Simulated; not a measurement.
The numbers below are computed, except where a source is named.
All-electron atom: P in [Ne] 3s2 3p3. Code: a radial shooting solver on a logarithmic mesh with Libxc functionals. Model: non-relativistic Kohn-Sham, HCTH/407, spin-polarised, spherical densities, point nucleus; open shells are filled with parallel spins first.

Unscreened Slater integrals over Kohn-Sham orbitals (eV). They are taken over the spin-up orbitals.

integral     value
F0(3p,3p)   10.873
F2(3p,3p)   5.4756
F0(3p,3s)   11.810
G1(3p,3s)   7.7286
F0(3p,2p)   14.880
F2(3p,2p)   2.1662
G0(3p,2p)  0.84162
G2(3p,2p)  0.82070
F0(3p,2s)   14.755
G1(3p,2s)  0.64726
F0(3s,3s)   13.025
F0(3s,2p)   17.324
G1(3s,2p)   1.1424
F0(3s,2s)   17.205
G0(3s,2s)  0.91348
F0(2p,2p)   51.694
F2(2p,2p)   23.854
F0(2p,2s)   49.126
G1(2p,2s)   29.199
F0(2s,2s)   47.439

Derived for the open shells (J is the average intra-shell exchange parameter used in DFT+U). 3p: J = F2/5 = 1.095 eV.

Time and hardware: the calculation behind this took 0.13 s on one thread of Arm Neoverse V2. The host was shared with other jobs.
